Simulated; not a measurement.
A set of 12 reactions (isomerisation), with CCSD(T)/CBS values in kJ/mol:

```
                                             reaction      ΔE
       `O[C]1(F)[CH2][GeH2]1` → `[F][GeH]1[CH2]C[O]1`  -250.7
                            `CC(F)OCF` → `CC(O)(F)CF`   -27.7
                      `COC(N)[SiH3]` → `C[Si](C)(N)O`  -422.2
                        `C=C([SiH3])S` → `S[SiH]1CC1`   -60.9
                   `NC1(N)O[SiH2]1` → `NC(=O)N[SiH3]`  -177.0
            `CC(C)=[O+][AlH3-]` → `C[CH](C)[AlH][OH]`  -158.7
                           `C=CCC(=O)O` → `O=C1CCCO1`   -31.7
                `[SiH3]/N=C\[SeH]` → `C1N[SiH2][Se]1`  -102.3
                            `C=CC(C)=N` → `C=NC(=C)C`    29.6
              `OC(F)[SiH2][SiH3]` → `C[SiH2]O[SiH2]F`  -526.9
`[CH3][Al]([OH])[O][SiH3]` → `[CH3][Al]([OH])[SiH2]O`   179.2
                                    `CB(S)S` → `BSCS`   178.0
```

Calculated with an electronic-structure code (gas phase, PBE0-D4/def2-TZVP geometries, no zero-point term in ΔE). CCSD(T)/CBS is the MP2 limit (def2-TZVPP, def2-QZVPP) plus CCSD(T) − MP2 in def2-TZVPP, frozen cores. This one scheme is used for every species. Functionals use def2-TZVPP. B3LYP here is the variant with VWN-RPA as its local correlation; programs differ in this. For Ge, Se outer-core shells are correlated without core-valence functions, which leaves a few kJ/mol of doubt a bond. Scalar relativity is left out up to krypton. Each species was taken in one conformer, which may not be the lowest.

(1) Give the mean, mean absolute and largest difference (level minus CCSD(T)/CBS, kJ/mol) for: PBE-D4, PBE0-D4, B3LYP-D4, ωB97X-V, PBE, B3LYP, HF/def2-TZVPP, SCS-MP2/def2-TZVPP, CCSD(T)/def2-TZVPP, HF/def2-QZVPP, MP2/def2-QZVPP, SCS-MP2/def2-QZVPP, MP2/CBS(def2), CCSD/CBS(def2). (An estimate is asked.)

The largest T1 diagnostic in the set is 0.014, for `CC(C)=[O+][AlH3-]` (customary mark 0.02).

CCSD(T)/CBS is a level of theory with its own doubt, and the functionals carry their triple-zeta basis error, so these figures describe this set and don't rank the functionals.

Answers

(1) The program gave:
```
             level  mean  mean absolute  largest
            PBE-D4   9.4           18.1     65.4
           PBE0-D4   2.3           13.1     41.9
          B3LYP-D4   7.1           10.9     24.4
           ωB97X-V   1.8            9.4     25.1
               PBE   9.6           18.4     65.5
             B3LYP   7.5           11.6     26.7
     HF/def2-TZVPP   1.0           20.4    -58.8
SCS-MP2/def2-TZVPP  -1.4            7.0    -18.9
CCSD(T)/def2-TZVPP   2.5            4.6      9.6
     HF/def2-QZVPP   0.3           21.2    -57.7
    MP2/def2-QZVPP  -6.7            9.2    -26.1
SCS-MP2/def2-QZVPP  -3.2            6.6    -21.9
     MP2/CBS(def2)  -7.5           10.0    -27.3
    CCSD/CBS(def2)  -1.7            2.6     -7.2
```

Wall times of runs on species here (9 to 14 atoms): PBE-D4/def2-TZVPP single point (24 runs), 1.4 to 6 s each on 2 to 4 threads, plus one NVIDIA H100 GPU for one of the runs; B3LYP-D4/def2-TZVPP single point (24 runs), 2.1 to 13 s each on 2 to 4 threads, plus one NVIDIA H100 GPU for one of the runs; wB97X-V/def2-TZVPP single point (24 runs), 2.7 to 20 s each on 2 to 4 threads, plus one NVIDIA H100 GPU for one of the runs; MP2/def2-QZVPP single point (23 runs), 3.5 to 52 s each on 2 to 4 threads, plus one NVIDIA H100 GPU for one of the runs; PBE0-D4/def2-TZVP relaxation (24 runs), 16 s to 4 min each on 2 to 4 threads, plus one NVIDIA H100 GPU for one of the runs; PBE0-D4/def2-TZVP vibrational analysis (11 runs), 1.9 to 5.1 min each on 2 to 4 threads. They ran on various AMD EPYC, Arm Neoverse and Intel Xeon processors (where recorded). Some hosts and some GPUs were shared, so the times are rough. The program was a development build.
